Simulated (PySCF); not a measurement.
# Vibration and rotation of CmC

TPSSh constants of CmC, 2S+1 = 11, about 7.1 electrons in the 5f shell (Mulliken) (PySCF, spin-free X2C with a Gaussian nucleus, basis sets Cm ANO-RCC-VDZP, C ANO-RCC-VDZP; masses 247.0703 and 12.0000 u):

| Property | Result |
| --- | --- |
| ωe | 713.2 cm⁻¹ |
| ωexe | 2.56 cm⁻¹ |
| Be | 0.34567 cm⁻¹ |
| αe | 0.00163 cm⁻¹ |
| D (centrifugal) | 3.25e-07 cm⁻¹ |
| De to Cm (5f7 6d1 7s2) + C | 3.77 eV |

Problem. Give the vibrational terms G(v) and spacings up to v = 6.

Solution. G(v) = ωe(v+½) − ωexe(v+½)².

```tsv
v	G(v) (cm⁻¹)	G(v) − G(v−1)	Bv (cm⁻¹)
0	356.0		0.3449
1	1064.0	708.1	0.3432
2	1767.0	703.0	0.3416
3	2464.8	697.8	0.3400
4	3157.6	692.7	0.3383
5	3845.2	687.6	0.3367
6	4527.6	682.5	0.3351
```

Problem. How well does the Morse estimate ωe²/(4ωexe) reproduce De, and what is D0?

Solution. It gives 6.16 eV, 163 % of the computed De. D0 = De − G(0) = 3.77 − 0.04 = 3.73 eV.

Spin–orbit coupling is left out, which matters for elements this heavy, above all for dissociation energies. With d or f electrons several states lie close, and the lowest PBE0 determinant need not be the measured ground state.
